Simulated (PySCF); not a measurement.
**NMR problem set**

- GFN2-xTB geometry
- PBE0/pcSseg-1 with gauge-including orbitals
- code: PySCF
- one conformer, non-relativistic Hamiltonian, in vacuum, rapidly exchanging positions averaged

Shifts are taken against calculated references (same method and geometry level): ¹H (31.72 ppm) and ¹³C (186.93 ppm) against TMS. Splittings of carbon signals by F and P are missing where no couplings were computed. Where no couplings were computed, multiplicities follow the n + 1 count of equivalent neighbours, and m marks all less simple cases (inequivalent or close neighbours, rings, F or P nearby). Shifts are as computed. Against solution values, carbons near 30 ppm lie about +3 ppm off and those near 130 ppm about +5 ppm. Of 1211 compounds with measured shifts, 218 miss one by over three times the rms of a fit or turn the order of signals round; such compounds aren't used in these exercises. OH and NH positions are gas-phase values without hydrogen bonding to other molecules.

(1) C5H11OP. ¹H NMR (600 MHz, computed): δ 7.04 (m, 1H), 1.86 (m, 1H), 1.23 (d, 3H), 1.21 (d, 3H), 1.11 (m, 1H), 0.89 (m, 1H), 0.67 (m, 1H). ¹³C{¹H} NMR (computed): δ 31.5 (CH), 31.2 (CH), 26.7 (CH3), 23.0 (CH3), 14.4 (CH2). Identify the compound.

(2) C7H9FOSi. ¹H NMR (400 MHz, computed): δ 7.60 (m, 1H), 7.18 (d, 1H), 7.05 (m, 1H), 6.82 (m, 1H), 5.94 (m, 2H), 5.17 (s, 3H). ¹³C{¹H} NMR (computed): δ 163.2 (C), 146.2 (C), 135.4 (CH), 123.8 (CH), 119.4 (CH), 113.6 (CH), 86.6 (CH2). What is it?

(3) C7H8FN. ¹H NMR (300 MHz, computed): δ 7.13 (m, 1H), 7.03 (d, 1H), 6.77 (m, 1H), 3.42 (br s, 2H), 2.35 (s, 3H). ¹³C{¹H} NMR (computed): δ 159.3 (C), 138.1 (C), 130.9 (C), 130.0 (CH), 121.8 (CH), 119.0 (CH), 23.2 (CH3). Give a structure.

Answers

(1) SMILES [C@@H]1(C(C)C)C[P@@H]1=O. 5 carbon signals for 5 carbons: no two carbons are equivalent. Carbon types of the structure: 2 × CH, 1 × CH2, 2 × CH3, leaving 1 H on heteroatoms. δC 31.2: sp3 CH; saturated and bonded to C and H only. δC 26.7, 23.0: methyl carbon; aliphatic region, no heteroatom directly attached. δH 1.23, 1.21: hydrogen on a methyl carbon; far from electronegative atoms and π systems. δH 1.11, 0.89, 0.67: hydrogen on a three-membered-ring carbon; cyclopropane-type protons are shielded by the ring.

This is the structure that produced the data.

(2) SMILES FCc1cccc(O[SiH3])c1. Rings plus π bonds: 4 (1 ring in the answer). 7 carbon signals for 7 carbons: no two carbons are equivalent. Carbon types of the structure: 2 × C, 4 × CH, 1 × CH2, leaving 3 H on heteroatoms. δC 163.2: aromatic carbon bearing oxygen; σ withdrawal by the attached heteroatom moves it downfield of the ring CH carbons. δC 146.2: substituted aromatic carbon. δC 135.4, 123.8, 119.4, 113.6: aromatic CH. δC 86.6: sp3 CH2 bonded to F, on an aromatic ring; the inductive effect lowers its shielding.

This is the structure that produced the data.

(3) `Cc1ccc(N)c(F)c1`. The formula gives 4 degrees of unsaturation (1 ring in the answer). 7 carbon signals for 7 carbons: no two carbons are equivalent. Carbon types of the structure: 3 × C, 3 × CH, 1 × CH3, leaving 2 H on heteroatoms. δC 159.3: aromatic carbon bearing fluorine; the electronegative substituent deshields the carbon that carries it. δC 138.1: aromatic carbon bearing nitrogen; an ipso carbon deshielded by its heteroatom. δC 130.9: substituted aromatic carbon. δC 130.0, 121.8, 119.0: aromatic CH.

The data come from this structure; uniqueness wasn't tested.

Cost: 3 timed runs behind this (PBE0/pcSseg-1 NMR shielding; inputs of 17 to 19 atoms) took 26 to 50 s of wall time each, on one thread of various Arm Neoverse and Intel Xeon processors. The hosts were shared, so the times are rough.
